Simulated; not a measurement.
Gas-phase electronic energies from the program, PBE0-D4/def2-TZVP geometries. CBS: MP2 limit from def2 TZ/QZ plus the TZ coupled-cluster correction, frozen cores. DFT in def2-TZVPP. B3LYP here is the variant with VWN-RPA as its local correlation; programs differ in this. Elements past krypton have def2 core potentials. For Sn outer-core shells are correlated without core-valence functions, which leaves a few kJ/mol of doubt a bond. One conformer a species, not always the lowest.

Reaction (formal exchange of groups at a B–Cl bond): `FCBCl` + `C=C=[C](F)[SnH3]` → `FC[BH][SnH3]` + `C=C=C(F)Cl`

`FCBCl`:

```xyz
7

F    -0.558   -1.349    0.949
C    -0.432   -0.036    0.548
B     0.504    0.215   -0.671
Cl    1.334   -1.076   -1.472
H    -1.433    0.358    0.316
H    -0.073    0.560    1.401
H     0.658    1.329   -1.070
```

`C=C=[C](F)[SnH3]`:

```xyz
10

C    -1.170    1.885    0.619
C    -0.417    1.109   -0.106
C     0.324    0.262   -0.757
F     0.871    0.591   -1.955
Sn    0.765   -1.708   -0.048
H    -2.249    1.902    0.494
H    -0.743    2.550    1.364
H     0.192   -2.841   -1.185
H    -0.027   -1.887    1.448
H     2.453   -1.862    0.127
```

`FC[BH][SnH3]`:

```xyz
10

F     1.925   -0.664   -0.263
C     0.986   -1.134    0.647
B    -0.389   -0.433    0.614
Sn   -0.816    1.238   -0.829
H     0.854   -2.214    0.476
H     1.418   -1.050    1.657
H    -1.202   -0.834    1.395
H    -0.650    0.699   -2.441
H     0.275    2.532   -0.600
H    -2.399    1.861   -0.655
```

`C=C=C(F)Cl`:

```xyz
7

C     0.955    0.885    0.451
C     0.064    0.022    0.067
C    -0.829   -0.830   -0.332
F    -1.126   -1.941    0.336
Cl   -1.752   -0.658   -1.762
H     1.994    0.801    0.145
H     0.693    1.721    1.095
```

Question: Is it downhill or uphill in electronic energy at CCSD(T)/CBS, and by how much? (Best estimate.)

Answer: Computed: Uphill: ΔE = +154.7 kJ/mol.

Question: What do these levels give: r2SCAN-D4, B3LYP-D4, B3LYP, HF/def2-TZVPP, SCS-MP2/def2-QZVPP, MP2/CBS(def2)? (An estimate is asked.)

Answer: The calculation gave: r2SCAN-D4 150.2, B3LYP-D4 151.4, B3LYP 150.7, HF/def2-TZVPP 163.1, SCS-MP2/def2-QZVPP 159.3, MP2/CBS(def2) 160.1 kJ/mol.

Largest T1 diagnostic among the species: 0.014.

From PBE to PBE0 (25 % exact exchange), in def2-TZVPP and without D4, ΔE moves by +4.3 kJ/mol.

Wall-clock times of runs on species here (7 to 10 atoms): PBE0-D4/def2-TZVPP single point (4 runs), 1.9 to 3.8 s each on 2 to 4 threads; B3LYP-D4/def2-TZVPP single point (4 runs), 2.4 to 5 s each on 2 to 4 threads; r2SCAN-D4/def2-TZVPP single point (4 runs), 1.6 to 6.5 s each on 2 to 4 threads; PBE0-D4/def2-TZVP relaxation (4 runs), 16 to 50 s each on 2 to 4 threads; CCSD(T)/def2-TZVPP single point (4 runs), 40 s to 2.4 min each on 2 to 4 threads; PBE0-D4/def2-TZVP vibrational analysis (2 runs), 77 s to 2 min each on 2 threads. They ran on AMD EPYC 9R45 or Arm Neoverse V1. The hosts were shared, and the program was a development build.
